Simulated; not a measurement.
`CCC(Cl)CC(Cl)CC(Cl)CC(Cl)CC(Cl)CC(Cl)CC(C)Cl` with charge -1. Total charge -1; doublet. Geometry PBE-D4/def2-SVP, that of the neutral singlet; atoms count from 1.

```xyz
50

C    -1.359    4.239   -5.038
C    -2.224    3.239   -4.273
C    -2.153    1.814   -4.815
Cl   -0.417    1.190   -4.673
C    -3.159    0.796   -4.263
C    -3.310    0.527   -2.762
Cl   -4.082    1.946   -1.904
C    -2.065    0.112   -1.977
C    -1.416   -1.179   -2.473
Cl   -2.614   -2.560   -2.402
C    -0.099   -1.524   -1.768
C     0.026   -1.270   -0.264
Cl   -1.251   -2.205    0.649
C     1.439   -1.595    0.230
C     1.799   -1.084    1.632
Cl    3.612   -0.792    1.664
C     1.391   -2.013    2.774
C     1.349   -1.427    4.187
Cl    0.190    0.001    4.207
C     2.676   -1.009    4.813
C     2.593   -0.629    6.288
C     3.919   -0.153    6.860
Cl    2.003   -2.068    7.262
H    -1.637    4.277   -6.112
H    -0.287    3.963   -4.978
H    -1.475    5.260   -4.624
H    -1.970    3.241   -3.193
H    -3.294    3.540   -4.318
H    -2.298    1.840   -5.914
H    -2.962   -0.184   -4.748
H    -4.156    1.113   -4.638
H    -4.059   -0.282   -2.657
H    -2.359   -0.010   -0.915
H    -1.301    0.916   -2.028
H    -1.186   -1.090   -3.551
H     0.168   -2.577   -1.996
H     0.678   -0.889   -2.251
H    -0.203   -0.209   -0.037
H     2.130   -1.101   -0.484
H     1.632   -2.686    0.150
H     1.352   -0.082    1.796
H     0.370   -2.376    2.535
H     2.056   -2.904    2.779
H     0.868   -2.169    4.856
H     3.394   -1.850    4.692
H     3.105   -0.151    4.254
H     1.804    0.137    6.426
H     4.701   -0.932    6.752
H     3.822    0.097    7.934
H     4.256    0.756    6.318
```

Single mean-field runs in def2-TZVP are fitted with def2-universal-jkfit. The highest occupied level of the charge -1 doublet lies above zero (up to 2.30 eV). By energy differences it is unbound by 1.20 eV (vertical, against the charge 0 singlet, at PBE0-D4/def2-TZVP) and held by the finite basis.

Question: Estimate the Mulliken populations of the heavy atoms from the PBE0/def2-TZVP orbitals of the program.

Answer: 
```tsv
atom	charge (e)	spin (α − β)
C1	-0.36	0.00
C2	-0.20	0.00
C3	-0.03	0.19
Cl4	-0.33	0.13
C5	-0.25	0.00
C6	0.07	0.02
Cl7	-0.22	0.01
C8	-0.32	0.00
C9	0.04	0.02
Cl10	-0.23	0.01
C11	-0.09	-0.12
C12	-0.15	0.08
Cl13	-0.20	0.02
C14	-0.03	-0.12
C15	-0.06	0.17
Cl16	-0.30	0.10
C17	-0.21	0.00
C18	0.03	0.02
Cl19	-0.24	0.02
C20	-0.29	0.01
C21	0.04	0.04
C22	-0.35	0.00
Cl23	-0.25	0.03
```
Mulliken values depend strongly on the basis.

Question: Where does the spin sit?

Answer: Summed by element: C 0.31, Cl 0.32, H 0.38, of 1 unpaired in all. Largest on single atoms: C3 0.19, H37 0.18, C15 0.17.

Question: And the Mayer bond orders between heavy atoms (over 0.3)?

Answer: C1–C2 0.99 (1.53 Å); C2–C3 1.01 (1.53 Å); C3–Cl4 0.65 (1.85 Å); C3–C5 1.01 (1.53 Å); C5–C6 0.97 (1.53 Å); C6–Cl7 0.93 (1.83 Å); C6–C8 1.02 (1.53 Å); C8–C9 0.98 (1.53 Å); C9–Cl10 0.91 (1.83 Å); C9–C11 1.01 (1.53 Å); C11–C12 1.01 (1.53 Å); C12–Cl13 0.91 (1.83 Å); C12–C14 1.01 (1.53 Å); C14–C15 0.96 (1.54 Å); C15–Cl16 0.78 (1.84 Å); C15–C17 1.01 (1.53 Å); C17–C18 0.98 (1.53 Å); C18–Cl19 0.87 (1.84 Å); C18–C20 1.03 (1.53 Å); C20–C21 1.01 (1.53 Å); C21–C22 0.99 (1.52 Å); C21–Cl23 0.89 (1.84 Å).
